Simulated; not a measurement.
**The HOMO–LUMO gap down a group: C to Sn**

Gas-phase molecules, one atom swapped for its congeners: C5H12 (neopentane) `CC(C)(C)C`; C4H12Si `CC(C)(C)[SiH3]`; C4H12Ge `C[C](C)(C)[GeH3]`; C4H12Sn `C[C](C)(C)[SnH3]`. All are singlets with charge 0.

Shapes, held fixed at every level: PBE0-D4/def2-TZVP. Programs: an electronic-structure code. Values in eV.

| level | C5H12 | C4H12Si | C4H12Ge | C4H12Sn |
| --- | --- | --- | --- | --- |
| SPW92/def2-TZVPP | 7.73 | 6.33 | 6.25 | 5.63 |
| PBE-D4/def2-TZVPP | 7.85 | 6.53 | 6.42 | 5.76 |
| r2SCAN-D4/def2-TZVPP | 8.82 | 7.23 | 7.12 | 6.34 |
| B3LYP-D4/def2-TZVPP | 9.46 | 8.11 | 7.89 | 7.19 |
| r2SCAN0-D4/def2-TZVPP | 10.62 | 8.99 | 8.81 | 7.97 |
| wB97M-V/def2-TZVPP | 13.70 | 12.29 | 12.02 | 11.06 |
| wB97X-V/def2-TZVPP | 14.22 | 12.77 | 12.49 | 11.55 |

At wB97X-V/def2-TZVPP the HOMO–LUMO gap falls at every step, from 14.22 to 11.55 eV. Every level shows the same order. For atoms past krypton def2 sets carry core potentials with scalar relativity. Relativity is left out for Ge. Orbital gaps aren't excitation energies, and the LUMO depends on the basis.

Time and hardware: 28 timed runs behind this (inputs of 17 atoms) needed 1.2 to 39 s of wall time each (median 15 s), on 2 to 8 threads of various AMD EPYC, Arm Neoverse and Intel Xeon processors, plus one NVIDIA H100 GPU for 7 of the runs. The hosts and some GPUs were shared, and the program was a development build.
